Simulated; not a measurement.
All-electron atom: neutral protactinium in [Rn] 5f2 6d2 7s1 (not the ground configuration). All-electron calculation, scalar-relativistic Kohn-Sham, r2SCAN, spin-polarised, spherical densities, finite nucleus; open shells are filled with parallel spins first (spin-orbit coupling, left out, can overturn this in heavy ions); meta-GGA in the generalised Kohn-Sham scheme; Fermi nuclear charge, rms radius 5.6995 fm. Program: a radial shooting solver on a logarithmic mesh with Libxc functionals.

Radial electron density D(r) = 4 pi r^2 rho(r):

```
   r/bohr * D(r) (the largest magnitude, 174, reaches the edge; | marks zero)
 0.002728 |                    *
 0.003757 |                            *
 0.005173 |                                   *
 0.007124 |                                       *
 0.009811 |                                        *
  0.01351 |                                     *
  0.01861 |                                   *
  0.02562 |                                         *
  0.03529 |                                                    *
   0.0486 |                                                      *
  0.06692 |                                             *
   0.0929 |                                               *
   0.1279 |                                                    *
   0.1762 |                                     *
   0.2426 |                                  *
   0.3341 |                                    *
   0.4601 |                  *
   0.6337 |           *
   0.8727 |        *
    1.202 |   *
    1.655 |  *
    2.279 |*
    3.139 |*
    4.322 *
    5.952 *
    8.197 *
    11.29 *
```

D(r) has 4 maxima, at r = 0.00877, 0.0431, 0.120, 0.299 bohr, and minima at 0.0176, 0.0761, 0.212 bohr, inside which lie 1.85, 10.87, 30.03 electrons.

Cost: the calculation behind this took 0.29 s of wall time on one thread (processor not recorded).
